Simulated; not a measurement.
**One elementary step**

Start structure (C₂H₁₀SeSi, singlet), relaxed at PBE0-D4/def2-TZVP:

```
14
angstrom
Si -0.6674 -0.4753 -0.8058
C 0.7165 -1.5034 -0.0811
H -1.3180 -1.2178 -1.9236
H -1.7194 -0.2566 0.2332
C -0.0460 1.1783 -1.4194
H 0.5081 0.3530 3.5246
Se 0.1847 1.5814 2.7910
H 1.1948 -0.9687 0.7433
H 1.4787 -1.7131 -0.8358
H 0.3450 -2.4584 0.2974
H 0.6895 1.0427 -2.2164
H 0.4340 1.7317 -0.6084
H -0.8624 1.7870 -1.8145
H -0.9379 0.9193 2.1155
```

The step: C₂H₈Si (C[SiH2]C) + H₂Se → CH₆SeSi ([CH3][SiH2][SeH]) + CH₄; bonds formed: Si1–Se7, C2–H6; bonds broken: Si1–C2, H6–Se7. Basis: def2-TZVPP and def2-QZVPP; cores frozen in the correlated methods. Filled d shells of the heavier atoms are correlated. The def2 sets are not built for correlating such inner shells, so the correlated values are less sure here. Extrapolation: Hartree–Fock as exp(−7.88 √X), correlation as X^−2.97. Energies below are by CCSD(T) at an estimated basis limit (MP2 extrapolated from triple and quadruple zeta, plus CCSD(T) − MP2 in triple zeta).

(1) What are the electronic barrier and the energy of the step, from the start structure to the end structure? (Judge from chemistry; the value comes from the calculation.)

T1 diagnostic: at most 0.011.

Answers

(1) By the calculation: Barrier 216.0 kJ/mol; step energy -68.7 kJ/mol (downhill); reverse barrier, their difference, 284.7 kJ/mol. Barrier and step energy count from the start structure, the reverse barrier from the end structure.

The saddle point: One imaginary mode of 740i cm⁻¹.
```tsv
pair	start (Å)	saddle (Å)	end (Å)
Si1–Se7	4.23	2.79	2.29
C2–H6	4.06	1.28	1.09
Si1–C2	1.87	2.16	4.03
H6–Se7	1.47	1.98	3.30
```

Zero-point energy (harmonic, PBE0-D4): ZPE is 274.7 kJ/mol at the start and 275.5 kJ/mol at the saddle, so the barrier goes from 216.0 to 216.7 kJ/mol.

Labels in which every atom is bracketed show which atoms are joined, not bond orders.

For scale, one of the runs: CCSD(T)/def2-TZVPP, 292 basis functions, launched by `dft run in.yaml --threads 8 --pin off --events-out ev --progress --plain --max-ram 19148MiB`. Hardware: 8 CPU threads of an Intel Xeon, shared host. Wall time 4.2 min; peak host memory 8.8 GiB.
